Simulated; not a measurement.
Reactions of `[CH3][Zn][SiH2]N`.

Gas-phase electronic energies from the program, PBE0-D4/def2-TZVP geometries. CCSD(T)/CBS is the MP2 limit (def2-TZVPP, def2-QZVPP) plus CCSD(T) − MP2 in def2-TZVPP, frozen cores. This one scheme is used for every species. DFT in def2-TZVPP. B3LYP here is the variant with VWN-RPA as its local correlation; programs differ in this. Elements past krypton have def2 core potentials. For Ge, In, Se, Te outer-core shells are correlated without core-valence functions, which leaves a few kJ/mol of doubt a bond. Scalar relativity is left out up to krypton. Each species was taken in one conformer, which may not be the lowest.

| reaction | B3LYP-D4 (eV) |
| --- | --- |
| `[CH3][Zn][SiH2]N` + `C/N=C(\C)NC` → `CC1=[N+](C)[Zn-]([CH3])[N]1C` + `N[SiH3]` | -0.59 |
| `[CH3][Zn][SiH2]N` + `CO[SiH](N)Cl` → `N[SiH2][SiH](N)Cl` + `C[O][Zn][CH3]` | 0.85 |
| `[CH3][Zn][SiH2]N` + `FB[SeH]` → `N[SiH2][SeH]` + `[CH3][Zn][BH]F` | 0.45 |
| `[CH3][Zn][SiH2]N` + `[OH][In]([Cl])[O][SiH3]` → `[CH3][Zn][SiH2]Cl` + `[NH2][In]([OH])[O][SiH3]` | 0.39 |
| `[CH3][Zn][SiH2]N` + `[OH][GeH2][TeH]` → `[CH3][Zn][TeH]` + `N[SiH2][GeH2][OH]` | -0.58 |

**Question.** Give the CCSD(T)/CBS values in the same order. (Estimate.)

**Answer.** The program gave: -0.72, 0.87, 0.44, 0.35, -0.64 eV.

Largest T1 diagnostic: 0.016, for `[NH2][In]([OH])[O][SiH3]`.

Wall-clock times of runs on species here (5 to 20 atoms): PBE0-D4/def2-TZVPP single point (16 runs), 0.6 to 9 s each on 2 to 4 threads, plus one NVIDIA H100 GPU for one of the runs; CCSD(T)/def2-TZVPP single point (10 runs), 3.6 s to 7.1 min each on 2 to 4 threads. They ran on various AMD EPYC, Arm Neoverse and Intel Xeon processors (where recorded). Some hosts and some GPUs were shared, and the program was a development build.
